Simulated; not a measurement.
A geometry optimisation was started from the structure below. [Cl4HSi2]+ (intended: bonds 4 Cl–Si, 1 H–Si, 1 Si–Si), every atom displaced at random, sigma 0.40 A.

```xyz
7

Cl     3.0969    -1.1532     0.2255
Si     0.9327    -0.3739    -0.5125
Si    -0.5748     0.0824    -0.0234
Cl    -1.6808    -0.8303     2.3606
Cl    -1.7330    -1.0399    -1.2854
Cl    -1.7518     2.3717    -0.6333
H      1.7108     0.9431    -0.1314
```
Charge +1, spin multiplicity 1.

### Question
Describe the outcome of relaxing it with B3LYP (VWN5)/def2-TZVP, restricted as run.

### Answer
After 12 energy evaluations the energy has fallen by 318.6 kcal/mol and the intended bonds are there. Against the start: Newly counted as bonds: Si3–Cl4 (2.78 → 2.01 Å), Si3–Cl6 (2.65 → 2.01 Å). The end point (Cs): probably a shallow saddle point (30i cm⁻¹; another run reaches a lower structure with the same bonds).

Final geometry:
Bonds (Å): Cl1–Si2 1.981, Si2–Si3 2.398, Si2–H7 1.478, Si3–Cl4 2.014, Si3–Cl5 2.014, Si3–Cl6 2.014; angles (°): Cl1–Si2–Si3 121.1, Cl1–Si2–H7 112.1, Si3–Si2–H7 126.8, Si2–Si3–Cl4 104.6, Si2–Si3–Cl5 104.6, Si2–Si3–Cl6 104.2, Cl4–Si3–Cl5 114.1, Cl4–Si3–Cl6 113.9, Cl5–Si3–Cl6 113.9.

Another start of this set ends 0.32 kcal/mol lower at this level (same bonds; that end against this one: another conformation, Cl–Si–Si–Cl torsions 1/120/122° against 60/180°; Cs). Bonds are judged by distance (1.2 times the sum of covalent radii, 1.32 for bridging hydrogen, 1.5 where pieces are held stiffly; atoms across a flat four-ring of two O, N, S or halogen bridges, and doubly bridged s-block atoms, are not joined).
